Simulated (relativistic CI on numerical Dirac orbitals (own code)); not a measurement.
# Energy levels of Md6+

Method of calculation: Dirac-Coulomb-Breit CI, separate exchange-only KLI orbitals for each configuration, model QED (radiative potential, 1s self-energy scaled to tabulated hydrogen-like ionisation energies), valence Slater integrals scaled by 0.8 (own radial code, finite nucleus).

Configurations in the expansion (outside the closed core [Rn]): 5f9.

The lowest level is 5f9 6H°_15/2, with 58 % of that term; Hund's rules for 5f9 give 6H° with J = 15/2, in agreement.

| No. | Configuration | Term | J | E (cm⁻¹) | % | Next component (%) | Landé g |
| --- | --- | --- | --- | --- | --- | --- | --- |
| 1 | 5f9 | 6H° | 15/2 | 0.0 | 58 | 30 4I° | 1.260 |
| 2 | 5f9 | 4F° | 9/2 | 8384.8 | 42 | 21 6F° | 1.266 |
| 3 | 5f9 | 4G° | 11/2 | 9438.6 | 36 | 32 6F° | 1.284 |
| 4 | 5f9 | 6H° | 13/2 | 13331.9 | 76 | 18 4I° | 1.240 |
| 5 | 5f9 | 4D° | 3/2 | 15206.8 | 31 | 23 2P° | 1.191 |
| 6 | 5f9 | 6F° | 11/2 | 18341.6 | 41 | 31 6H° | 1.300 |
| 7 | 5f9 | 6H° | 9/2 | 20077.6 | 37 | 26 6F° | 1.172 |
| 8 | 5f9 | 6F° | 7/2 | 20216.9 | 53 | 23 4F° | 1.309 |
| 9 | 5f9 | 6H° | 15/2 | 20371.3 | 26 | 25 2K° | 1.096 |
| 10 | 5f9 | 6H° | 7/2 | 21167.2 | 36 | 32 4G° | 0.969 |
| 11 | 5f9 | 4G° | 5/2 | 21442.0 | 20 | 17 6H° | 0.926 |
| 12 | 5f9 | 4D° | 1/2 | 24780.8 | 45 | 42 6F° | -0.088 |
| 13 | 5f9 | 6F° | 5/2 | 24845.5 | 44 | 25 4D° | 1.158 |
| 14 | 5f9 | 4K° | 17/2 | 26700.6 | 47 | 25 4L° | 1.106 |
| 15 | 5f9 | 4M° | 21/2 | 27994.8 | 70 | 27 2N° | 1.110 |
| 16 | 5f9 | 4L° | 19/2 | 28547.6 | 52 | 25 4M° | 1.105 |
| 17 | 5f9 | 4P° | 5/2 | 30359.7 | 31 | 24 6P° | 1.230 |
| 18 | 5f9 | 4I° | 13/2 | 31151.6 | 24 | 23 4H° | 1.070 |
| 19 | 5f9 | 6H° | 11/2 | 32574.5 | 38 | 25 2H° | 1.136 |
| 20 | 5f9 | 6H° | 9/2 | 32575.8 | 26 | 20 6F° | 1.098 |
| 21 | 5f9 | 4P° | 3/2 | 33351.2 | 30 | 29 6F° | 1.466 |
| 22 | 5f9 | 4G° | 11/2 | 33505.8 | 39 | 24 4I° | 1.106 |
| 23 | 5f9 | 4D° | 7/2 | 33716.3 | 32 | 28 6P° | 1.337 |
| 24 | 5f9 | 4F° | 9/2 | 35978.0 | 36 | 19 6F° | 1.179 |
| 25 | 5f9 | 2K° | 15/2 | 36275.3 | 26 | 25 4K° | 1.044 |
| 26 | 5f9 | 2H° | 9/2 | 37342.8 | 27 | 24 4I° | 0.968 |
| 27 | 5f9 | 4F° | 3/2 | 38382.6 | 48 | 26 2D° | 0.734 |
| 28 | 5f9 | 4G° | 7/2 | 38785.0 | 35 | 17 4H° | 1.008 |
| 29 | 5f9 | 4F° | 5/2 | 39628.0 | 34 | 29 4G° | 0.917 |
| 30 | 5f9 | 4I° | 15/2 | 40274.4 | 32 | 24 4M° | 1.053 |
| 31 | 5f9 | 4H° | 11/2 | 40644.5 | 35 | 27 4G° | 1.122 |
| 32 | 5f9 | 2I° | 13/2 | 41696.6 | 26 | 24 2K° | 1.081 |
| 33 | 5f9 | 4D° | 5/2 | 41697.3 | 26 | 19 2F° | 1.155 |
| 34 | 5f9 | 2F° | 7/2 | 41933.5 | 43 | 26 6F° | 1.167 |
| 35 | 5f9 | 2D° | 3/2 | 42463.1 | 27 | 23 6F° | 1.150 |
| 36 | 5f9 | 4M° | 17/2 | 42857.1 | 50 | 25 4K° | 1.038 |
| 37 | 5f9 | 4H° | 13/2 | 44216.6 | 29 | 26 4K° | 1.093 |
| 38 | 5f9 | 4M° | 19/2 | 44485.2 | 67 | 19 4L° | 1.078 |
| 39 | 5f9 | 4L° | 17/2 | 44664.3 | 45 | 23 4K° | 1.079 |
| 40 | 5f9 | 4P° | 1/2 | 45466.3 | 63 | 27 6F° | 1.554 |
| 41 | 5f9 | 6P° | 5/2 | 45501.7 | 32 | 21 6H° | 1.168 |
| 42 | 5f9 | 6P° | 7/2 | 45621.4 | 43 | 21 4F° | 1.411 |
| 43 | 5f9 | 4I° | 11/2 | 45942.0 | 24 | 23 4G° | 1.096 |
| 44 | 5f9 | 4G° | 9/2 | 46979.7 | 28 | 22 2H° | 1.038 |
| 45 | 5f9 | 4L° | 13/2 | 48422.1 | 32 | 24 4I° | 0.976 |

Energies count from the lowest computed level; ° marks odd parity.

The mean weight of the leading LS term, summed over parents, in these 45 levels is 39 %, and that of the leading jj configuration (from the same eigenvectors) 68 %, so jj coupling describes them better and the LS labels are nominal.

One configuration and one scale for all Slater integrals: terms of lower spin can come out thousands of cm⁻¹ low, and their order can be wrong.

LS names give the leading component of a level, which can be under half, so a name can repeat, a term be missing and a line seem to break the LS rules.

Run time: the calculation behind this took 0.15 s of wall time on one thread (processor not recorded).
